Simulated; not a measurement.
Relaxation of C₂H₁₀OSi₂ (15 atoms, charge 0, multiplicity 1), to a largest force component of 0.02 eV/Å in at most 50 steps.

Method: RKS LDA/STO-3G.

```xyz
15
Properties=species:S:1:pos:R:3
C -2.293 -0.640 -1.019
C -1.014 -0.870 -0.355
O -0.080 0.039 -0.899
Si 1.588 -0.003 -0.305
Si 1.796 1.400 1.488
H -2.257 -0.708 -2.116
H -3.089 -1.269 -0.651
H -2.621 0.455 -0.863
H -0.705 -1.887 -0.509
H -1.117 -0.723 0.751
H 0.059 0.619 -1.688
H 2.461 0.371 -1.383
H 1.476 2.849 1.115
H 0.836 1.043 2.623
H 3.183 1.305 2.037
```

**Question.** Where does it end, and by what steps?

**Answer.** The run converged. The force dipped under the threshold on the way, but the program's further checks kept it going. Limits of this set-up: minimal basis. After 26 steps the energy has fallen by 3.231 eV; H11 moved furthest, 0.91 Å.

```json
{"step": "0", "energy less start (eV)": "0.0000", "largest force component (eV/Å)": "5.227", "accepted": "yes"}
{"step": "1", "energy less start (eV)": "-1.9429", "largest force component (eV/Å)": "2.300", "accepted": "yes"}
{"step": "2", "energy less start (eV)": "-2.8596", "largest force component (eV/Å)": "1.079", "accepted": "yes"}
{"step": "3", "energy less start (eV)": "-3.0610", "largest force component (eV/Å)": "1.498", "accepted": "yes"}
{"step": "4", "energy less start (eV)": "-3.1351", "largest force component (eV/Å)": "0.581", "accepted": "yes"}
{"step": "5", "energy less start (eV)": "-3.1791", "largest force component (eV/Å)": "0.104", "accepted": "yes"}
{"step": "6", "energy less start (eV)": "-3.1879", "largest force component (eV/Å)": "0.097", "accepted": "yes"}
{"step": "7", "energy less start (eV)": "-3.1918", "largest force component (eV/Å)": "0.159", "accepted": "yes"}
{"step": "8", "energy less start (eV)": "-3.1983", "largest force component (eV/Å)": "0.059", "accepted": "yes"}
{"step": "9", "energy less start (eV)": "-3.2082", "largest force component (eV/Å)": "0.242", "accepted": "yes"}
{"step": "10", "energy less start (eV)": "-3.2144", "largest force component (eV/Å)": "0.173", "accepted": "yes"}
{"step": "11", "energy less start (eV)": "-3.2170", "largest force component (eV/Å)": "0.303", "accepted": "yes"}
{"step": "12", "energy less start (eV)": "-3.2238", "largest force component (eV/Å)": "0.262", "accepted": "yes"}
{"step": "13", "energy less start (eV)": "-3.2283", "largest force component (eV/Å)": "0.052", "accepted": "yes"}
{"step": "14", "energy less start (eV)": "-3.2249", "largest force component (eV/Å)": "0.156", "accepted": "no"}
{"step": "15", "energy less start (eV)": "-3.2290", "largest force component (eV/Å)": "0.039", "accepted": "yes"}
{"step": "16", "energy less start (eV)": "-3.2295", "largest force component (eV/Å)": "0.036", "accepted": "yes"}
{"step": "17", "energy less start (eV)": "-3.2296", "largest force component (eV/Å)": "0.016", "accepted": "yes"}
{"step": "18", "energy less start (eV)": "-3.2297", "largest force component (eV/Å)": "0.022", "accepted": "yes"}
{"step": "19", "energy less start (eV)": "-3.2298", "largest force component (eV/Å)": "0.021", "accepted": "yes"}
{"step": "20", "energy less start (eV)": "-3.2298", "largest force component (eV/Å)": "0.036", "accepted": "yes"}
{"step": "21", "energy less start (eV)": "-3.2301", "largest force component (eV/Å)": "0.040", "accepted": "yes"}
{"step": "22", "energy less start (eV)": "-3.2302", "largest force component (eV/Å)": "0.034", "accepted": "yes"}
{"step": "23", "energy less start (eV)": "-3.2304", "largest force component (eV/Å)": "0.026", "accepted": "yes"}
{"step": "24", "energy less start (eV)": "-3.2305", "largest force component (eV/Å)": "0.026", "accepted": "yes"}
{"step": "25", "energy less start (eV)": "-3.2305", "largest force component (eV/Å)": "0.024", "accepted": "yes"}
{"step": "26", "energy less start (eV)": "-3.2305", "largest force component (eV/Å)": "0.018", "accepted": "yes"}
```

```xyz
15
Properties=species:S:1:pos:R:3
C -2.279 -0.443 -0.950
C -0.899 -0.553 -0.294
O 0.115 0.194 -1.080
Si 1.927 -0.244 -0.464
Si 1.611 1.069 1.392
H -2.279 -0.908 -1.950
H -3.019 -0.968 -0.325
H -2.582 0.613 -1.043
H -0.567 -1.613 -0.185
H -0.871 -0.075 0.710
H 0.047 -0.229 -2.014
H 2.380 0.951 -1.240
H 0.901 2.326 1.194
H 0.867 0.419 2.462
H 2.871 1.445 2.012
```

Time of the run: 57 s on 1 thread of Arm Neoverse V2 (shared host), peak memory 0.13 GiB.
